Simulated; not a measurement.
Values are calculated unless marked as measured or tabulated.
Problem. Fm95+, configuration [He] 2s2 2p1. Code: a radial shooting solver on a logarithmic mesh with Libxc functionals. Model: scalar-relativistic Kohn-Sham, r2SCAN, spin-polarised, spherical densities, finite nucleus; open shells are filled with parallel spins first (spin-orbit coupling, left out, can overturn this in heavy ions); meta-GGA in the generalised Kohn-Sham scheme; Fermi nuclear charge, rms radius 5.89 fm (estimated from 0.836 A^(1/3) + 0.57 fm). Some entries of the table are withheld. Estimate them.

orbital,occ.,eigenvalue (eV),<r^2> (bohr^2)
1s up,1,-156174.2,0.0002036
1s down,1,-156131.6,0.0002035
2s up,1,-39484.48,0.002848
2s down,1,-39404.07,0.002852
2p up,1,-34146.59,(1)
2p down,0,-34059.02,(2)
3s up,0,-16442.24,0.01576
3s down,0,-16370.78,0.01564
3p up,0,(3),0.01647
3p down,0,(4),0.01634
3d up,0,-14091.91,0.01270
3d down,0,-14027.61,0.01257

Solution. 
(1) 2p up <r^2> (bohr^2): 0.002604
(2) 2p down <r^2> (bohr^2): 0.002610
(3) 3p up eigenvalue (eV): -14882.86
(4) 3p down eigenvalue (eV): -14799.92

Timing: the run behind this took 0.11 s of wall time on one thread (processor not recorded).
